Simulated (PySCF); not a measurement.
Someone meant to run B3LYP/def2-SVP (PySCF) on CrF2O2 (SMILES [O]=[Cr](=[O])([F])[F]), singlet, geometry from GFN2-xTB (such geometries of metal compounds can be far from the true shape).

Here is a job for PySCF.
```python
from pyscf import gto, scf, dft

mol = gto.M(
    atom='''
Cr    0.05209847   -0.00918190    0.01711959
O     1.23511899   -0.33445517   -0.92728600
O     0.50205912    0.02829272    1.49812372
F    -0.56708148    1.48699299   -0.39379254
F    -1.11600608   -1.19036352   -0.15927100
''',
    basis='def2-svp',
    verbose=4,
)

mf = dft.RKS(mol)
mf.xc = 'b3lyp'
mf.grids.level = 0
mf.kernel()
```

The log (banner, timings and long lists left out):

```
PySCF version 2.14.0

[INPUT] verbose = 4
[INPUT] num. atoms = 5
[INPUT] num. electrons = 58
[INPUT] charge = 0
[INPUT] spin (= nelec alpha-beta = 2S) = 0
[INPUT] symmetry False subgroup None
[INPUT] Mole.unit = angstrom
[INPUT] Symbol           X                Y                Z      unit          X                Y                Z       unit  Magmom
[INPUT]  1 Cr     0.052098470000  -0.009181900000   0.017119590000 AA    0.098451839809  -0.017351276303   0.032351336465 Bohr   0.0
[INPUT]  2 O      1.235118990000  -0.334455170000  -0.927286000000 AA    2.334036622349  -0.632028672245  -1.752316579143 Bohr   0.0
[INPUT]  3 O      0.502059120000   0.028292720000   1.498123720000 AA    0.948754235140   0.053465492119   2.831043531515 Bohr   0.0
[INPUT]  4 F     -0.567081480000   1.486992990000  -0.393792540000 AA   -1.071628687513   2.810009500248  -0.744160050497 Bohr   0.0
[INPUT]  5 F     -1.116006080000  -1.190363520000  -0.159271000000 AA   -2.108945844549  -2.249461041473  -0.300978569586 Bohr   0.0

nuclear repulsion = 355.172805997354
number of shells = 35
number of NR pGTOs = 169
number of NR cGTOs = 87
basis = def2-svp
ecp = {}

******** <class 'pyscf.dft.rks.RKS'> ********
method = RKS
initial guess = minao
damping factor = 0
level_shift factor = 0
DIIS = <class 'pyscf.scf.diis.CDIIS'>
diis_start_cycle = 1
diis_space = 8
diis_damp = 0
SCF conv_tol = 1e-09
SCF conv_tol_grad = None
SCF max_cycles = 50
direct_scf = True
direct_scf_tol = 1e-13
XC library pyscf.dft.libxc version 7.1.2
    S. Lehtola, C. Steigemann, M. J. T. Oliveira, and M. A. L. Marques,  SoftwareX 7, 1–5 (2018)
XC functionals = b3lyp
    P. J. Stephens, F. J. Devlin, C. F. Chabalowski, and M. J. Frisch,  J. Phys. Chem. 98, 11623 (1994)
radial grids:
    Treutler-Ahlrichs [JCP 102, 346 (1995); DOI:10.1063/1.469408] (M4) radial grids

becke partition: Becke, JCP 88, 2547 (1988); DOI:10.1063/1.454033
pruning grids: <function nwchem_prune>
grids dens level: 0
symmetrized grids: False
atomic radii adjust function: <function treutler_atomic_radii_adjust>
small_rho_cutoff = 0
Set gradient conv threshold to 3.16228e-05
Initial guess from minao.
tot grids = 6768
init E= -1394.31844673723
  HOMO = -0.474703456776264  LUMO = -0.295301321820287  gap/eV = 4.88178
cycle= 1 E= -1393.84543246806  delta_E= 0.473  |g|= 1.54  |ddm|= 3.17
  HOMO = -0.253193243727835  LUMO = -0.242326633763009  gap/eV = 0.29570
cycle= 2 E= -1380.97031658572  delta_E= 12.9  |g|= 7.12  |ddm|= 4.44
  HOMO = -0.330067856509232  LUMO = -0.135286554603874  gap/eV = 5.30027
cycle= 3 E= -1393.92118460052  delta_E=  -13  |g|= 1.25  |ddm|= 4.33
  HOMO = -0.328782620467422  LUMO = -0.167087705009948  gap/eV = 4.39994
cycle= 4 E= -1394.15042491901  delta_E= -0.229  |g|= 0.627  |ddm|= 1.07
  HOMO = -0.406569794546106  LUMO = -0.229760046261943  gap/eV = 4.81124
cycle= 5 E= -1394.21037274558  delta_E= -0.0599  |g|= 0.264  |ddm|= 0.537
  HOMO = -0.371648291471538  LUMO = -0.192307903326775  gap/eV = 4.88010
cycle= 6 E= -1394.22380211892  delta_E= -0.0134  |g|= 0.0721  |ddm|= 0.202
  HOMO = -0.373491773262356  LUMO = -0.194069389671046  gap/eV = 4.88233
cycle= 7 E= -1394.22373321638  delta_E= 6.89e-05  |g|= 0.0697  |ddm|= 0.053
  HOMO = -0.374020798327543  LUMO = -0.194696730051955  gap/eV = 4.87966
cycle= 8 E= -1394.22453802974  delta_E= -0.000805  |g|= 0.0272  |ddm|= 0.0382
  HOMO = -0.373704753616309  LUMO = -0.195267232848139  gap/eV = 4.85553
cycle= 9 E= -1394.22464219527  delta_E= -0.000104  |g|= 0.00987  |ddm|= 0.00899
  HOMO = -0.373613876162088  LUMO = -0.195690475610783  gap/eV = 4.84154
cycle= 10 E= -1394.22465729178  delta_E= -1.51e-05  |g|= 0.000872  |ddm|= 0.0043
  HOMO = -0.37367106106038  LUMO = -0.195744801241538  gap/eV = 4.84162
cycle= 11 E= -1394.22465743574  delta_E= -1.44e-07  |g|= 0.000267  |ddm|= 0.000625
  HOMO = -0.37367283821895  LUMO = -0.195742599472486  gap/eV = 4.84173
cycle= 12 E= -1394.22465744672  delta_E= -1.1e-08  |g|= 0.000117  |ddm|= 0.000238
  HOMO = -0.373672963496628  LUMO = -0.195745500527493  gap/eV = 4.84165
cycle= 13 E= -1394.22465744948  delta_E= -2.76e-09  |g|= 1.75e-05  |ddm|= 9.26e-05
  HOMO = -0.373673551097184  LUMO = -0.195746682801683  gap/eV = 4.84164
cycle= 14 E= -1394.22465744956  delta_E= -7.62e-11  |g|= 5.5e-06  |ddm|= 1.58e-05
  HOMO = -0.373671679622812  LUMO = -0.195744738559523  gap/eV = 4.84164
Extra cycle  E= -1394.22465744958  delta_E= -1.5e-11  |g|= 6.31e-06  |ddm|= 1.04e-05
converged SCF energy = -1394.22465744958
```

Task: Find the mistake and give the fix.

Result: grids.level = 0 is too coarse. The run ends without an error, but with the wrong result: -1394.22466 Eh against -1394.26895 Eh for the correct input (27.79 kcal/mol). Signs: electrons on the grid 57.984 in place of 58.000. Mend: leave the default.
```diff
 mf.xc = 'b3lyp'
-mf.grids.level = 0
 mf.kernel()
```
